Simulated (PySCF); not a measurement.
Order these species by their calculated properties.

All species are isolated and taken at one optimised geometry (atoms past krypton carry core potentials, spin–orbit coupling is left out). Electronic properties by PySCF.

Dipoles, sizes and rotational constants follow the conformer. The torsions of the flexible species, by atom-mapped SMILES:
- `[CH2:1]=[CH:2][NH:3][C:4](=[O:5])[CH2:6][O:7][CH3:8]`: C1–C2–N3–C4 -179°, C2–N3–C4–O5 0°, N3–C4–C6–O7 20°, C4–C6–O7–C8 82°
- `[CH3:1][C:2](=[O:3])[NH:4][C:5]([CH3:6])([CH3:7])[CH3:8]`: C1–C2–N4–C5 -179°, C2–N4–C5–C6 179°
- `[CH3:1][CH2:2][CH2:3][CH2:4][C:5](=[O:6])[NH:7][CH3:8]`: C1–C2–C3–C4 180°, C2–C3–C4–C5 -174°, C3–C4–C5–O6 14°, C4–C5–N7–C8 -178°
- `[CH3:1][CH2:2][CH2:3][C:4](=[O:5])[N:6]([CH3:7])[CH3:8]`: C1–C2–C3–C4 180°, C2–C3–C4–O5 1°, C3–C4–N6–C7 176°

(1) Rank by lowest triplet excitation (Tamm–Dancoff), highest first (TDA B3LYP/def2-SVPD at PBE0-D3(BJ)/def2-SVP geometries).
A. `C[N]=[Ta]([O][SiH3])([O][SiH3])[O][SiH3]`
B. `C1[C@H](C)C=1C`
C. `C1CC12CC2`
D. `C(/C#N)=N/[H]`
E. `F[C](F)(F)[Ge]([Cl])([Cl])[Cl]`
F. `[Cl][Hf+]12345([Cl])([Cl])<-[bH-]6[cH]->1[cH]->2[cH]->3[cH]->4[cH]->56`
G. `[H][Ge]([H])([CH3])[N](C)CC`

(2) Rank by electronic spatial extent ⟨r²⟩ about the centre of nuclear charge, highest first (B3LYP/def2-SVPD at PBE0-D3(BJ)/def2-SVP geometries).
A. `CCCCC(=O)NC`
B. `O(CC(=O)NC=C)C`
C. `CC#CCC`
D. `C(C)(C)(C)NC(C)=O`

(3) By how much do the two ends of that ranking differ?

(4) Rank by HOMO energy, highest first (B3LYP/def2-SVPD at PBE0-D3(BJ)/def2-SVP geometries).
A. `C1CC12CC2`
B. `CC(=O)NC(C)(C)C`
C. `F[C](F)(F)[Ge]([Cl])([Cl])[Cl]`
D. `CC[N]([GeH2][CH3])C`
E. `CC1=C[C@@H]1C`

(5) By how much do the two ends of that ranking differ?

(6) Rank by dipole moment, highest first (B3LYP/def2-SVPD at PBE0-D3(BJ)/def2-SVP geometries).
A. `C=CNC(=O)COC`
B. `C1CC12CC2`
C. `CC1=C[C@@H]1C`
D. `[H]/N=C\C#N`

(7) By how much do the two ends of that ranking differ?

(8) Rank by HOMO–LUMO gap, highest first (B3LYP/def2-SVPD at PBE0-D3(BJ)/def2-SVP geometries).
A. `Cl[c-]12->[Hf+]345([Cl])([Cl])([Cl])<-[cH]([cH]->3[cH]->41)[cH]->52`
B. `C=CNC(=O)COC`
C. `[Cl][Hf+]12345([Cl])([Cl])<-[bH-]6[cH]->1[cH]->2[cH]->3[cH]->4[cH]->56`
D. `CC1=C[C@@H]1C`

(9) Give the two extremes of that set in kcal/mol.

(10) Rank by smallest rotational constant, lowest first (PBE0-D3(BJ)/def2-SVP).
A. `C=CNC(=O)COC`
B. `C1=CCCC1`
C. `CC1=C[C@@H]1C`
D. `C=NC#N`
E. `CCCC(=O)N(C)C`
F. `CCCCC(=O)NC`

(11) By how much do the two ends of that ranking differ?

## Answers

(1) C (7.34 eV), E (5.60 eV), G (5.14 eV), A (4.66 eV), B (4.21 eV), D (3.72 eV), F (3.37 eV).

(2) A (1714 bohr²), B (1180 bohr²), D (1120 bohr²), C (656 bohr²).

(3) By 1058 bohr², between `CCCCC(=O)NC` and `CC#CCC`.

(4) D (-5.79 eV), E (-6.62 eV), B (-6.93 eV), A (-7.62 eV), C (-9.49 eV).

(5) By 3.70 eV, between `[H][Ge]([H])([CH3])[N](C)CC` and `F[C](F)(F)[Ge]([Cl])([Cl])[Cl]`.

(6) A (3.05 D), D (1.42 D), C (0.82 D), B (0.00 D).

(7) By 3.05 D, between `C=CNC(=O)COC` and `C1CC12CC2`.

(8) D (6.78 eV), B (5.84 eV), A (5.43 eV), C (4.78 eV).

(9) `[Cl][Hf+]12345([Cl])([Cl])<-[bH-]6[cH]->1[cH]->2[cH]->3[cH]->4[cH]->56`: 110 kcal/mol; `CC1=C[C@@H]1C`: 156 kcal/mol.

(10) F (0.680 GHz), E (0.875 GHz), A (1.012 GHz), C (3.013 GHz), B (3.964 GHz), D (4.977 GHz).

(11) By 4.297 GHz, between `C=NC#N` and `CCCCC(=O)NC`.

Wall time of the runs with 6 to 21 atoms in the input: PBE0-D3(BJ)/def2-SVP geometry optimisation (6 runs), 9.2 s to 3.1 min each; TDDFT B3LYP/def2-SVPD (12 runs), 15 s to 7.6 min each. They ran on one thread of AMD EPYC or Arm Neoverse V1 (where recorded). The times give a sense of scale, and aren't a controlled comparison. Some hosts were shared with other jobs, which can slow a run.
